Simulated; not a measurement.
The numbers below are computed, except where a source is named.
All-electron atom: the protactinium ion Pa5+ in [Rn].

Code: a radial shooting solver on a logarithmic mesh with Libxc functionals. Model: Dirac Kohn-Sham, BLYP, spin-unpolarised, spherical densities, finite nucleus; Fermi nuclear charge, rms radius 5.6995 fm.

Energy parts (eV):
| part | energy |
|---|---|
| total | -742423.52 |
| kinetic | 902868.64 |
| electron-nucleus | -1905347.90 |
| Hartree | 272798.35 |
| exchange-correlation | -12742.61 |

Orbitals (lengths in bohr, moments of r in powers of bohr; r(90%) holds 90 % of the orbital's charge):
orbital  occ.  eigenvalue (eV)  r(90%)      <r^2>   <1/r>      <r>
1s1/2       2        -112693.0  0.0257  0.0002703   120.1  0.01388
2s1/2       2        -21006.35  0.0909   0.003988   30.30  0.05750
2p1/2       2        -20270.77  0.0788   0.002751   30.28  0.04660
2p3/2       4        -16645.04  0.0922   0.003917   22.50  0.05669
3s1/2       2        -5323.891   0.221    0.02579   11.04   0.1497
3p1/2       2        -4985.059   0.213    0.02317   10.96   0.1406
3p3/2       4        -4152.207   0.238    0.02931   8.903   0.1588
3d3/2       4        -3605.778   0.213    0.02203   8.806   0.1370
3d5/2       6        -3435.772   0.220    0.02367   8.386   0.1424
4s1/2       2        -1387.212   0.467     0.1200   4.731   0.3258
4p1/2       2        -1234.246   0.470     0.1198   4.624   0.3242
4p3/2       4        -1018.273   0.521     0.1476   3.917   0.3605
4d3/2       4        -771.9444   0.531     0.1476   3.735   0.3578
4d5/2       6        -732.0918   0.546     0.1565   3.588   0.3688
4f5/2       6        -408.7142   0.559     0.1517   3.316   0.3595
4f7/2       8        -398.4363   0.566     0.1562   3.261   0.3650
5s1/2       2        -348.0420   0.963     0.5197   2.092   0.6818
5p1/2       2        -288.9800    1.01     0.5658   1.982   0.7099
5p3/2       4        -238.3482    1.12     0.6963   1.724   0.7879
5d3/2       4        -151.2094    1.28     0.8843   1.505   0.8831
5d5/2       6        -143.6324    1.32     0.9392   1.452   0.9101
6s1/2       2         -95.2044    2.05      2.354  0.9177    1.455
6p1/2       2         -76.9989    2.26      2.826  0.8303    1.592
6p3/2       4         -67.0838    2.50      3.480  0.7335    1.768

The highest occupied level is 6p3/2 at -67.084 eV. For comparison, the ionisation energy in NIST's Atomic Spectra Database is 72 eV (theoretical). In exact Kohn-Sham theory the highest level is minus the ionisation energy, but local and semilocal functionals leave it too shallow, through self-interaction and a potential that decays too fast; potentials with the right tail come closer.

Timing: the calculation behind this took 0.19 s of wall time on one thread (processor not recorded).
